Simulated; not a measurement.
Results of a calculation; reference values are marked as such.
Species: the cerium ion Ce4+. Configuration: [Kr] 4d8 5s2 5p6 5d2 (not the ground configuration). Code: a radial shooting solver on a logarithmic mesh with Libxc functionals. Model: scalar-relativistic Kohn-Sham, PW91, spin-unpolarised, spherical densities, point nucleus.

Normalised radial functions P(r) = r R(r), r in bohr:

r              6s
0.004354   0.0562
0.005069   0.0615
0.005854   0.0663
0.006815   0.0711
0.007871   0.0750
0.00909    0.0779
0.01058    0.0796
0.01222    0.0792
0.01423    0.0761
0.01643    0.0700
0.01898    0.0603
0.02209    0.0456
0.02551    0.0271
0.0297     0.0030
0.0343    -0.0235
0.03961   -0.0521
0.04611   -0.0819
0.05326   -0.1065
0.062     -0.1238
0.0716    -0.1275
0.08269   -0.1147
0.09627   -0.0808
0.1112    -0.0300
0.1284     0.0337
0.1495     0.1040
0.1726     0.1587
0.201      0.1859
0.2321     0.1692
0.268      0.1062
0.312     -0.0020
0.3604    -0.1205
0.4195    -0.2251
0.4845    -0.2680
0.5595    -0.2311
0.6514    -0.1038
0.7523     0.0726
0.8758     0.2610
1.011      0.3810
1.168      0.3970
1.36       0.2807
1.57       0.0627
1.828     -0.2236
2.111     -0.4766
2.438     -0.6495
2.839     -0.7085
3.278     -0.6525
3.817     -0.5110
4.408     -0.3400
5.09      -0.1874
5.926     -0.0820
6.844     -0.0307
7.968     -0.0085
9.202     -0.0019

6s (empty): eigenvalue -31.647 eV, 5 radial nodes at r = 0.0302, 0.119, 0.311, 0.711, 1.63 bohr, <r> = 2.97 bohr, 90 % of the charge inside 4.16 bohr.

The calculation behind this needed 0.15 s (wall time) on one thread (processor not recorded).
